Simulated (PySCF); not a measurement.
## C$_{5}$H$_{9}$NO$_{2}$: calculation and literature

Geometry:
| atom | x (Å) | y (Å) | z (Å) |
| --- | --- | --- | --- |
| O1 | 1.545 | 1.157 | -1.413 |
| N2 | 1.902 | 0.518 | -0.455 |
| O3 | 3.035 | 0.155 | -0.244 |
| C4 | 0.881 | 0.084 | 0.528 |
| C5 | 0.260 | -1.219 | -0.012 |
| C6 | -1.006 | -0.753 | -0.724 |
| C7 | -1.536 | 0.324 | 0.217 |
| C8 | -0.274 | 1.087 | 0.634 |
| H9 | 1.421 | -0.080 | 1.462 |
| H10 | 0.002 | -1.865 | 0.828 |
| H11 | 0.946 | -1.763 | -0.661 |
| H12 | -0.751 | -0.311 | -1.688 |
| H13 | -1.713 | -1.564 | -0.885 |
| H14 | -2.267 | 0.974 | -0.258 |
| H15 | -2.002 | -0.141 | 1.086 |
| H16 | -0.355 | 1.500 | 1.638 |
| H17 | -0.095 | 1.908 | -0.063 |

Measured values that the calculation should reproduce: δ 13C C4 87.0; C5/C8 32.6; C6/C7 24.8 ppm (measured; solution, not stated per compound (mostly CDCl3 or CCl4); Pretsch, Buehlmann, Badertscher, Structure Determination of Organic Compounds, 4th ed. (2009)).

- PBE0/pcSseg-1 with gauge-including orbitals
- GFN2-xTB structure
- code: PySCF
- equivalent nuclei averaged, non-relativistic, one conformer, isolated molecule

(1) What does the calculation give, and how does it compare?

(2) How far are the unscaled 13C shifts from the references?

## Answers

(1) 
Reference values: measured (solution, not stated per compound (mostly CDCl3 or CCl4); Pretsch, Buehlmann, Badertscher, Structure Determination of Organic Compounds, 4th ed. (2009)).
| atoms | quantity | reference | computed | computed, scaled |
| --- | --- | --- | --- | --- |
| C4 | δ 13C | 87.0 | 84.7 | 80.4 |
| C5/C8 | δ 13C | 32.6 | 37.7 | 34.5 |
| C6/C7 | δ 13C | 24.8 | 29.8 | 26.8 |

Computed shifts are σ(ref) − σ with the named reference compound (TMS for H and C) calculated as an isolated molecule at the same level. The measured values may be among those fitted. Expected solution values come from regression of measured δ (H and C: mostly CDCl3, vs TMS) on computed σ: 13C (scatter 2.1 ppm rms, 2.3 ppm with the 13 outliers that the fit left out). A few per cent of atoms miss by over 2 rms, more outside the fitted compound classes.

(2) Mean signed difference +2.60 ppm, mean absolute 4.13 ppm over 3 comparisons; the largest is +5.1 ppm at C5/C8 (sp3 CH2 in a ring).

The carbons averaged at δ 37.7 differ by 9 ppm in this conformer.

The PBE0/pcSseg-1 NMR shielding run behind this (17 atoms in its input) took 29 s of wall time on one thread (processor not recorded).
